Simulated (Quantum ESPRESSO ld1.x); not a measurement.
The francium ion Fr5+, configuration [Hg] 6p2.

All-electron calculation, non-relativistic Kohn-Sham, LDA (Slater exchange, VWN5 correlation), spin-unpolarised, spherical densities, point nucleus; relativity is left out, which matters for an element this heavy. Program: ld1.x of Quantum ESPRESSO 7.5.

Energy parts (eV):
total: -611297.58
kinetic: 611117.57
electron-nucleus: -1447957.87
Hartree: 236074.18
exchange-correlation: -10531.47

Orbitals (lengths in bohr, moments of r in powers of bohr; r(max) is where P^2 peaks; r(90%) holds 90 % of the orbital's charge):
| orbital | occ. | eigenvalue (eV) | r(max) | <r^2> | r(90%) | <r> |
|---|---|---|---|---|---|---|
| 1s | 2 | -89395.618 | 0.012 | 0.0004043 | 0.0309 | 0.01740 |
| 2s | 2 | -15338.585 | 0.063 | 0.006237 | 0.112 | 0.07297 |
| 2p | 6 | -14813.015 | 0.049 | 0.004585 | 0.0993 | 0.06156 |
| 3s | 2 | -3807.022 | 0.170 | 0.03796 | 0.266 | 0.1826 |
| 3p | 6 | -3552.542 | 0.160 | 0.03473 | 0.258 | 0.1734 |
| 3d | 10 | -3075.761 | 0.125 | 0.02643 | 0.232 | 0.1506 |
| 4s | 2 | -946.948 | 0.373 | 0.1750 | 0.562 | 0.3944 |
| 4p | 6 | -832.308 | 0.370 | 0.1769 | 0.570 | 0.3952 |
| 4d | 10 | -619.083 | 0.358 | 0.1790 | 0.584 | 0.3946 |
| 4f | 14 | -326.233 | 0.310 | 0.1786 | 0.607 | 0.3896 |
| 5s | 2 | -229.194 | 0.785 | 0.7845 | 1.18 | 0.8381 |
| 5p | 6 | -187.291 | 0.817 | 0.8741 | 1.26 | 0.8826 |
| 5d | 10 | -115.827 | 0.899 | 1.164 | 1.48 | 1.012 |
| 6s | 2 | -69.627 | 1.71 | 3.692 | 2.56 | 1.825 |
| 6p | 2 | -57.492 | 1.86 | 4.465 | 2.83 | 2.005 |

The highest occupied level is 6p at -57.492 eV. The density falls to 0.001 e/bohr^3 at r = 3.47 bohr. For comparison, the ionisation energy in NIST's Atomic Spectra Database is 67 eV (theoretical). In exact Kohn-Sham theory the highest level is minus the ionisation energy, but local and semilocal functionals leave it too shallow, through self-interaction and a potential that decays too fast; potentials with the right tail come closer.

Beside tabulated values, note that spin-unpolarised runs miss the spin-polarisation part of the exchange energy of open shells.

The calculation behind this took 1.4 s on one thread (processor not recorded).
